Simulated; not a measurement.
Charge is removed step by step from the 6s1/2 level of Cf, starting from [Rn] 5f10 7s2. All-electron calculation, Dirac Kohn-Sham, LDA (Slater exchange, Perdew-Wang correlation), spin-unpolarised, spherical densities, point nucleus; open shells fill j = l - 1/2 first. Program: a radial shooting solver on a logarithmic mesh with Libxc functionals. At the starting occupation the eigenvalue is -56.110 eV. Estimate the energy to remove one whole electron from this level, the eigenvalue at the end, and how far E(n) bends from a straight line.

Answer. Delta-SCF 61.769 eV; final eigenvalue -67.745 eV; the deviation from the straight line is -1.458 eV at 0.5 electron removed, the largest on the grid computed. Slater's transition state (half an electron removed) gives 61.691 eV. Integrating minus the eigenvalue over the occupation (Janak's theorem) gives 61.769 eV. The mean slope of the eigenvalue, de/dn, is 11.6 eV per electron.

Timing: 9 timed runs behind this needed 0.21 to 0.22 s of wall time each (median 0.21 s), on one thread (processor not recorded).
